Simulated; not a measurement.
C2H5AlFN (`C[C]1(F)[NH][AlH]1`). The species carries charge 0 and has multiplicity 1. All single points use the PBE0-D4/def2-TZVP geometry.

```xyz
10

C    -0.047   -1.365    0.049
C     0.413    0.060    0.105
F     1.549    0.079    0.942
N    -0.548    1.067    0.498
Al    0.113    1.605   -1.015
H    -0.315   -1.711    1.056
H    -0.922   -1.464   -0.595
H     0.743   -2.014   -0.331
H    -1.064    0.976    1.362
H     0.077    2.769   -2.071
```

Question: What is the dipole moment at r2SCAN/def2-TZVPP? (Estimate.)

Answer: The calculation gave: 2.22 D, with components (-1.52, 0.65, -1.48) D in this frame, pointing from negative to positive charge.

Question: And with PBE, B3LYP, ωB97M-V? (An estimate is asked.)

Answer: Computed: PBE 2.09 D, B3LYP 2.37 D, ωB97M-V 2.45 D.

Question: Give the Mulliken charges with r2SCAN, PBE, ωB97M-V in def2-TZVPP. (Best estimate.)

Answer: the program gave:
| atom | r2SCAN | PBE | ωB97M-V |
| --- | --- | --- | --- |
| C1 | -0.12 | -0.23 | -0.28 |
| C2 | 0.18 | 0.18 | 0.15 |
| F3 | -0.26 | -0.22 | -0.25 |
| N4 | -0.37 | -0.26 | -0.29 |
| Al5 | 0.42 | 0.24 | 0.35 |
| H6 | 0.03 | 0.07 | 0.10 |
| H7 | 0.03 | 0.07 | 0.08 |
| H8 | 0.05 | 0.09 | 0.11 |
| H9 | 0.11 | 0.11 | 0.08 |
| H10 | -0.09 | -0.05 | -0.04 |

B3LYP here is the variant with VWN-RPA as its local correlation; programs differ in this.

Wall-clock times of runs on this molecule (10 atoms): PBE0-D4/def2-TZVPP single point, 2.2 s; wB97M-V/def2-TZVPP single point, 8.5 s; PBE0-D4/def2-TZVP relaxation, 17 s. They ran on 4 threads of Arm Neoverse V2. The hosts were shared, and the program was a development build.
